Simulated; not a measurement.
A set of 12 reactions (isomerisation), with CCSD(T)/CBS values in kJ/mol:

| reaction | ΔE |
| --- | --- |
| `C=C[S][GeH3]` → `C=[C](S)[GeH3]` | 49.9 |
| `[OH][AlH][CH2][GaH2]` → `[OH][GaH][CH2][AlH2]` | 87.1 |
| `[SiH3][SiH]1[NH][AlH][S]1` → `[NH2][AlH][SiH]1[SiH2]S1` | 138.9 |
| `CC(O)(Cl)CF` → `COC(F)CCl` | 40.6 |
| `N[SiH](O)CO` → `OC(O)N[SiH3]` | 176.2 |
| `C/N=C(/O)S` → `N=C(O)CS` | -32.4 |
| `C[CH2][InH][SH]` → `[CH3][In]([CH3])[SH]` | -40.1 |
| `BC(O)CF` → `OCBCF` | -21.3 |
| `BC(O)CF` → `OCCBF` | -242.9 |
| `C=[CH][Ga]([CH3])[Cl]` → `C=C[CH2][GaH][Cl]` | 40.8 |
| `CSB[SiH2]O` → `BO[SiH2]SC` | -110.9 |
| `N[SiH](O)CO` → `N[SiH2]C(O)O` | 159.5 |

Calculated with an electronic-structure code (gas phase, PBE0-D4/def2-TZVP geometries, no zero-point term in ΔE). CBS: MP2 limit from def2 TZ/QZ plus the TZ coupled-cluster correction, frozen cores. DFT in def2-TZVPP. B3LYP here is the variant with VWN-RPA as its local correlation; programs differ in this. def2 core potentials past Kr. For Ga, Ge, In outer-core shells are correlated without core-valence functions, which leaves a few kJ/mol of doubt a bond. Scalar relativity is left out up to krypton. One conformer a species, not always the lowest. Close contacts that the SMILES don't draw, and that count in the energies: Ga···O 2.25 Å in `[OH][AlH][CH2][GaH2]`; O···B 1.70 Å in `BC(O)CF`; B···O 1.70 Å in `OCBCF`.

Give the mean, mean absolute and largest difference (level minus CCSD(T)/CBS, kJ/mol) for: PBE-D4, PBE0-D4, B3LYP-D4, ωB97X-V, ωB97M-V, B2PLYP, PBE, B3LYP, HF/def2-TZVPP, MP2/def2-TZVPP, SCS-MP2/def2-TZVPP, CCSD/def2-TZVPP, MP2/def2-QZVPP, HF/CBS(def2). (Estimate.)

The calculation gave: 
| level | mean | mean absolute | largest |
| --- | --- | --- | --- |
| PBE-D4 | -1.2 | 10.6 | -22.8 |
| PBE0-D4 | -0.8 | 6.8 | -11.2 |
| B3LYP-D4 | -1.2 | 4.3 | 8.7 |
| ωB97X-V | -1.2 | 4.5 | -12.4 |
| ωB97M-V | 0.1 | 3.7 | 7.4 |
| B2PLYP | -1.0 | 2.9 | -7.2 |
| PBE | -1.8 | 11.3 | -25.2 |
| B3LYP | -2.3 | 5.2 | -11.9 |
| HF/def2-TZVPP | -4.5 | 12.1 | -25.1 |
| MP2/def2-TZVPP | 0.6 | 2.8 | 6.6 |
| SCS-MP2/def2-TZVPP | -0.5 | 2.9 | 9.3 |
| CCSD/def2-TZVPP | -1.2 | 2.5 | -7.5 |
| MP2/def2-QZVPP | 1.0 | 3.5 | 6.6 |
| HF/CBS(def2) | -4.5 | 12.6 | -27.4 |

The largest T1 diagnostic in the set is 0.014, for `[NH2][AlH][SiH]1[SiH2]S1` (customary mark 0.02).

CCSD(T)/CBS is a level of theory with its own doubt, and the functionals carry their triple-zeta basis error, so these figures describe this set and don't rank the functionals.

Wall times of runs on species here (10 to 12 atoms): PBE-D4/def2-TZVPP single point (22 runs), 1.1 to 4.7 s each; B3LYP-D4/def2-TZVPP single point (22 runs), 2 to 9.5 s each; B97M-V/def2-TZVPP single point (14 runs), 2.6 to 13 s each; wB97M-V/def2-TZVPP single point (22 runs), 3.8 to 21 s each; PBE0-D4/def2-TZVP relaxation (22 runs), 13 s to 3.5 min each; CCSD(T)/def2-TZVPP single point (22 runs), 29 s to 6.1 min each. They ran on 4 threads of various AMD EPYC, Arm Neoverse and Intel Xeon processors. The hosts were shared with other jobs. The program was a development build.
